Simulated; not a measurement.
`[SiH3]B1C[SiH]1[SiH3]` + `CC=N` → `CC(=N)[SiH3]` + `[SiH3]B1C[SiH2]1`  (formal exchange of groups at the Si–Si bond)

Calculated with an electronic-structure code (gas phase, PBE0-D4/def2-TZVP geometries, no zero-point term in ΔE). CCSD(T)/CBS is the MP2 limit (def2-TZVPP, def2-QZVPP) plus CCSD(T) − MP2 in def2-TZVPP, frozen cores. Functionals use def2-TZVPP. One conformer a species, not always the lowest.

```tsv
species	PBE energy (Eh)
`[SiH3]B1C[SiH]1[SiH3]`	-936.26210
`CC=N`	-133.82883
`CC(=N)[SiH3]`	-424.37131
`[SiH3]B1C[SiH2]1`	-645.70682
```

Q: Work out ΔE.

A: ΔE = (-424.37131) + (-645.70682) − (-936.26210) − (-133.82883) = 0.01280 Eh = +33.6 kJ/mol. CCSD(T)/CBS gives +25.1 kJ/mol.

Largest T1 diagnostic among the species: 0.015.

Wall times of runs on species here: CCSD(T)/def2-TZVPP single point (4 runs), 12 s to 13 min each. They ran on 2 to 4 threads of Arm Neoverse V1 or Arm Neoverse V2 (where recorded). Some shared hosts; development build.
